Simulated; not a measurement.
Results of a calculation; reference values are marked as such.
Q: The table gives one normalised radial function P(r) = r R(r) of Am73+ in [Ar] 3d4 (r in bohr). Level of theory: scalar-relativistic Kohn-Sham, r2SCAN, spin-polarised, spherical densities, finite nucleus; open shells are filled with parallel spins first (spin-orbit coupling, left out, can overturn this in heavy ions); meta-GGA in the generalised Kohn-Sham scheme; Fermi nuclear charge, rms radius 5.9048 fm (a radial shooting solver on a logarithmic mesh with Libxc functionals).

r          P
0.0009054   0.0383
0.001247    0.0637
0.001717    0.1056
0.002384    0.1767
0.003283    0.2903
0.004521    0.4721
0.006225    0.7557
0.008573    1.1808
0.0119      1.7975
0.01639     2.5702
0.02257     3.4150
0.03108     4.0955
0.0428      4.2621
0.05895     3.6498
0.08183     2.3588
0.1127      1.0662
0.1552      0.2936
0.2137      0.0409
0.2943      0.0022
0.4086      0.0000

Which n and l does it have? It may be an empty orbital.

A: n = 2, l = 1: the number of nodes gives n - l - 1 = 0, the rise at small r (about r^(l+1), flatter next to the nucleus through relativity) gives l, and the extent must fit the shell. The curve is that of 2p down; the table hardly tells the two spins apart. 2p down: eigenvalue -25268 eV, 0 radial nodes, <r> = 0.0509 bohr, 90 % of the charge inside 0.0832 bohr.

The run behind this took 0.16 s of wall time on one thread (processor not recorded).
